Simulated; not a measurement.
Several starts with the same atoms were relaxed. [GaHF3]−. Multiplicity 1 throughout.

Method: PBE0/def2-TZVPD, restricted.

```tsv
	start	first stationary point	final structure	point group	ΔE (kcal/mol)
A	trigonal monopyramidal, F at the apex	minimum	same bonds, tetrahedral	C3v	0.0
B	square pyramidal with the centre at the apex	minimum	same bonds, tetrahedral	C3v	0.0
C	seesaw, trans F/H	minimum	same bonds, tetrahedral	C3v	0.0
D	tetrahedral	minimum	same bonds, tetrahedral	C3v	0.0
E	square planar, trans F/F, F/H	first-order saddle (C2v; square planar, trans F/F, F/H; against the end: F–Ga 1.80/1.86 against 1.81 Å; sorted bond angles differing by up to 72°)	same bonds, tetrahedral	C3v	0.0
```

A symmetric start tends to keep its symmetry and may stop on a saddle point; such points were followed down their imaginary modes. ΔE is the electronic energy of the final structure above the lowest one found. Bonds are judged by distance (1.2 times the sum of covalent radii, 1.32 for bridging hydrogen, 1.5 where pieces are held stiffly; atoms across a flat four-ring of two O, N, S or halogen bridges, and doubly bridged s-block atoms, are not joined). An optimiser finds the nearest stationary point, so a lower structure may exist.
